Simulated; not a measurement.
Cu2(O2CCF3)4(NCMe)2 (C₁₂H₆Cu₂F₁₂N₂O₈), relaxed as a triplet with UKS PBE-D4/def2-SVP, starting from the GFN2-xTB geometry. Force threshold 0.03 eV/Å.

Single mean-field runs in def2-SVP are fitted with def2-universal-jkfit.

Start:

Cartesian coordinates in Å:
```
Cu -0.1223 1.1122 1.3101
N -1.6416 2.4195 1.7061
C -2.7357 2.6174 1.4222
C -4.0873 2.9021 1.0978
Cu 0.6422 -1.5933 -0.1614
N 1.5942 -2.3950 -1.7818
C 2.1032 -2.0701 -2.7573
C 2.7438 -1.7102 -3.9710
O 0.4467 2.1525 -0.2020
C 0.9208 1.5066 -1.1484
C 1.3305 2.4004 -2.3760
F 1.8825 1.6609 -3.3484
F 0.2686 3.0135 -2.9056
F 2.2159 3.3389 -2.0452
O 1.1134 0.3007 -1.2892
O -1.7283 0.2204 0.0031
C -1.8336 -0.7174 -0.7846
C -3.1871 -0.7750 -1.5836
F -3.8597 -1.9020 -1.3520
F -2.9822 -0.6881 -2.8999
F -3.9923 0.2411 -1.2422
O -1.0509 -1.6362 -1.0691
O 1.8556 0.6214 1.7073
C 2.5596 -0.3531 1.4211
C 4.0462 -0.2677 1.9346
F 4.2042 0.6397 2.8919
F 4.4725 -1.4380 2.4075
F 4.8532 0.0701 0.9196
O 2.3188 -1.3804 0.7767
O -0.7010 -0.0687 2.7248
C -0.7147 -1.2944 2.5625
C -1.3616 -2.0767 3.7672
F -1.5789 -3.3566 3.4832
F -2.5346 -1.5345 4.1078
F -0.5707 -2.0277 4.8418
O -0.3113 -2.0048 1.6355
H -4.1764 3.9312 0.7508
H -4.4017 2.2214 0.3053
H -4.7154 2.7539 1.9759
H 3.8013 -1.9683 -3.9209
H 2.2765 -2.2323 -4.8055
H 2.6376 -0.6333 -4.1088
```

```
step   energy (eV)  largest force component (eV/Å)  SCF passes
   1  -153649.0742                           1.817          29
   2  -153649.4797                           0.625          27
   3  -153649.5762                           0.305          27
   4  -153649.6172                           0.217          26
   5  -153649.6769                           0.384          31
   6  -153649.7256                           0.393          32
   7  -153649.7607                           0.230          25
   8  -153649.7814                           0.107          26
   9  -153649.7870                           0.086          25
  10  -153649.7903                           0.042          25
  11  -153649.7916                           0.011          24
  12  -153649.7923                           0.034          23
  13  -153649.7928                           0.034          23
  14  -153649.7937                           0.058          23
  15  -153649.7945                           0.127          24
  16  -153649.7954                           0.088          24
  17  -153649.7969                           0.040          24
  18  -153649.7972                           0.039          23
  19  -153649.7974                           0.019          19
```

Force components are those of the run's own axes.

End:

```xyz
42

Cu   -0.265    0.897    1.053
N    -1.366    2.553    1.942
C    -2.487    2.824    1.744
C    -3.880    3.077    1.430
Cu    0.616   -1.240   -0.240
N     1.517   -2.711   -1.571
C     2.093   -2.485   -2.563
C     2.787   -2.099   -3.777
O     0.235    1.929   -0.609
C     0.967    1.367   -1.467
C     1.431    2.291   -2.631
F     2.190    1.621   -3.524
F     0.359    2.785   -3.278
F     2.155    3.316   -2.150
O     1.367    0.173   -1.513
O    -2.024    0.391    0.141
C    -2.046   -0.424   -0.819
C    -3.403   -0.561   -1.570
F    -3.899   -1.800   -1.403
F    -3.228   -0.340   -2.885
F    -4.315    0.323   -1.112
O    -1.123   -1.159   -1.263
O     1.620    1.042    1.713
C     2.411    0.073    1.554
C     3.822    0.232    2.192
F     3.840    1.197    3.120
F     4.218   -0.920    2.759
F     4.703    0.555    1.218
O     2.239   -1.003    0.917
O    -0.682   -0.423    2.506
C    -0.663   -1.661    2.264
C    -1.161   -2.554    3.438
F    -1.316   -3.830    3.060
F    -2.340   -2.096    3.900
F    -0.261   -2.508    4.442
O    -0.285   -2.267    1.225
H    -4.010    4.089    1.000
H    -4.201    2.319    0.686
H    -4.509    2.985    2.337
H     3.851   -2.404   -3.734
H     2.314   -2.561   -4.665
H     2.728   -0.994   -3.862
```

By distances, no bond broke or formed, bridged metal pairs apart. The bond that changes most is Cu1–Cu5, from 3.17 to 2.65 Å (atoms count from 1). Metal–metal contacts that move far: Cu1–Cu5 3.17 to 2.65 Å.

The force fell under the threshold at step 11, but the optimiser went on and released 0.006 eV more. No frequencies were taken in this run, so the end may be a saddle point.

It took 2.5 min on 2 threads of AMD EPYC 7R13 on a shared host and a share (18 GiB) of an NVIDIA H100 80GB HBM3, peak host memory 1.2 GiB.
